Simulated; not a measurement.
Np, 93 electrons, occupied as [Rn] 5f4.5 6d0.5 7s2 (fractional occupations, a model configuration).

Calculated with a radial shooting solver on a logarithmic mesh with Libxc functionals: scalar-relativistic Kohn-Sham, LDA (Slater exchange, Perdew-Wang correlation), spin-polarised, spherical densities, finite nucleus; open shells are filled with parallel spins first (spin-orbit coupling, left out, can overturn this in heavy ions); Fermi nuclear charge, rms radius 5.7436 fm.

Energy parts (eV):
total: -781898.12
kinetic: 922136.61
electron-nucleus: -1982194.63
Hartree: 290869.67
exchange-correlation: -12709.77

Orbitals (lengths in bohr, moments of r in powers of bohr; <r^-3> diverges for s and p1/2; r(max) is where P^2 peaks):
| orbital | occ. | eigenvalue (eV) | r(max) | <r^-3> | <r> |
|---|---|---|---|---|---|
| 1s up | 1 | -118934.9 | 0.007980 | - | 0.01345 |
| 1s down | 1 | -118934.9 | 0.007980 | - | 0.01345 |
| 2s up | 1 | -22333.28 | 0.04755 | - | 0.05643 |
| 2s down | 1 | -22333.26 | 0.04755 | - | 0.05643 |
| 2p up | 3 | -18506.24 | 0.04072 | 49690 | 0.05270 |
| 2p down | 3 | -18506.22 | 0.04072 | 49690 | 0.05270 |
| 3s up | 1 | -5658.187 | 0.1347 | - | 0.1456 |
| 3s down | 1 | -5657.794 | 0.1347 | - | 0.1456 |
| 3p up | 3 | -4598.118 | 0.1376 | 12100 | 0.1500 |
| 3p down | 3 | -4597.712 | 0.1376 | 12100 | 0.1500 |
| 3d up | 5 | -3688.732 | 0.1125 | 1333 | 0.1365 |
| 3d down | 5 | -3688.404 | 0.1125 | 1333 | 0.1365 |
| 4s up | 1 | -1449.361 | 0.2996 | - | 0.3150 |
| 4s down | 1 | -1449.061 | 0.2996 | - | 0.3150 |
| 4p up | 3 | -1102.938 | 0.3206 | 3202 | 0.3397 |
| 4p down | 3 | -1102.662 | 0.3207 | 3201 | 0.3397 |
| 4d up | 5 | -758.3097 | 0.3236 | 322.1 | 0.3522 |
| 4d down | 5 | -758.0072 | 0.3236 | 322.0 | 0.3522 |
| 4f up | 7 | -394.7210 | 0.2801 | 72.29 | 0.3475 |
| 4f down | 7 | -394.2970 | 0.2801 | 72.30 | 0.3474 |
| 5s up | 1 | -323.5852 | 0.6206 | - | 0.6533 |
| 5s down | 1 | -322.2066 | 0.6200 | - | 0.6522 |
| 5p up | 3 | -215.6313 | 0.6903 | 769.2 | 0.7363 |
| 5p down | 3 | -213.8698 | 0.6893 | 774.0 | 0.7348 |
| 5d up | 5 | -103.2884 | 0.7801 | 62.99 | 0.8639 |
| 5d down | 5 | -101.1316 | 0.7783 | 63.53 | 0.8618 |
| 5f up | 4.5 | -3.6867 | 1.028 | 5.963 | 1.444 |
| 5f down | 0 | -1.4921 | 1.027 | 5.714 | 1.529 |
| 6s up | 1 | -49.4723 | 1.318 | - | 1.440 |
| 6s down | 1 | -47.1508 | 1.320 | - | 1.448 |
| 6p up | 3 | -23.7330 | 1.581 | 122.0 | 1.791 |
| 6p down | 3 | -21.8485 | 1.590 | 117.6 | 1.814 |
| 6d up | 0.5 | -2.3201 | 2.401 | 3.615 | 3.284 |
| 6d down | 0 | -1.5228 | 2.527 | 2.846 | 3.653 |
| 7s up | 1 | -4.4306 | 3.408 | - | 3.992 |
| 7s down | 1 | -3.9326 | 3.521 | - | 4.157 |

The highest occupied level is 6d up at -2.320 eV. Summed over all electrons, <r^2> = 100.6 bohr^2, which gives a Langevin (diamagnetic) susceptibility term of -79.7 x 10^-6 cm^3/mol. Spin moment in Bohr magnetons: 5. The spin density at the nucleus is 1.02 e/bohr^3 (1s 0.05, 2s -1.76, 3s -7.75, 4s 5.95, 5s -36.43, 6s 22.88, 7s 18.07).

Timing: the calculation behind this took 0.37 s on one thread (processor not recorded).
